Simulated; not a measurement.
Sc4+, 17 electrons, occupied as [He] 2s2 2p5 3s2 3p5 4p1 (not the ground configuration). Calculated with a radial shooting solver on a logarithmic mesh with Libxc functionals: non-relativistic Kohn-Sham, PBE, spin-unpolarised, spherical densities, point nucleus.

X-ray form factor f0, the Fourier transform of the density (f0(0) = 17):

| sin(theta)/lambda (1/angstrom) | f0 (electrons) |
|---|---|
| 0.05 | 16.705 |
| 0.1 | 15.919 |
| 0.15 | 14.861 |
| 0.2 | 13.728 |
| 0.25 | 12.622 |
| 0.3 | 11.575 |
| 0.4 | 9.702 |
| 0.5 | 8.214 |
| 0.6 | 7.151 |
| 0.8 | 5.902 |
| 1 | 5.080 |
| 1.25 | 4.116 |
| 1.5 | 3.239 |
| 2 | 2.064 |

Cost: the calculation behind this took 0.07 s on one thread (processor not recorded).
